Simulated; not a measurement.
The numbers below are computed, except where a source is named.
Ionisation of the americium ion Am51+, [Kr] 4d8, to [Kr] 4d7 as the strength of local exchange is varied. Code: a radial shooting solver on a logarithmic mesh with Libxc functionals. Model: scalar-relativistic Kohn-Sham, Slater X-alpha exchange (alpha = 2/3 is LDA exchange), no correlation, spin-polarised, spherical densities, point nucleus; open shells are filled with parallel spins first (spin-orbit coupling, left out, can overturn this in heavy ions).

[
 {"alpha": "0.667", "E(Am51+) (hartree)": "-28534.2573", "exchange (hartree)": "-373.2961", "IE (eV)": "3048.5", "-e of the level emptied (eV)": "3013.5 (4d)", "<r> of it (bohr)": "0.3004"},
 {"alpha": "0.854", "E(Am51+) (hartree)": "-28640.2224", "exchange (hartree)": "-479.3149", "IE (eV)": "3078.6", "-e of the level emptied (eV)": "3044.1 (4d)", "<r> of it (bohr)": "0.2989"},
 {"alpha": "0.903", "E(Am51+) (hartree)": "-28668.0390", "exchange (hartree)": "-507.1940", "IE (eV)": "3086.6", "-e of the level emptied (eV)": "3052.1 (4d)", "<r> of it (bohr)": "0.2985"},
 {"alpha": "0.912", "E(Am51+) (hartree)": "-28673.1504", "exchange (hartree)": "-512.3191", "IE (eV)": "3088.0", "-e of the level emptied (eV)": "3053.6 (4d)", "<r> of it (bohr)": "0.2984"},
 {"alpha": "0.994", "E(Am51+) (hartree)": "-28719.7540", "exchange (hartree)": "-559.0783", "IE (eV)": "3101.4", "-e of the level emptied (eV)": "3067.1 (4d)", "<r> of it (bohr)": "0.2978"},
 {"alpha": "0.999", "E(Am51+) (hartree)": "-28722.5976", "exchange (hartree)": "-561.9332", "IE (eV)": "3102.2", "-e of the level emptied (eV)": "3067.9 (4d)", "<r> of it (bohr)": "0.2977"}
]

NIST Atomic Spectra Database: 3021 eV (theoretical). The central value is not met in this range of alpha. Open shells are spherical and high-spin; term and fine-structure splittings are not resolved. Spin-orbit splitting is averaged out at the scalar-relativistic level.

Time and hardware: 12 timed runs behind this needed 0.2 to 0.21 s of wall time each (median 0.2 s), on one thread (processor not recorded).
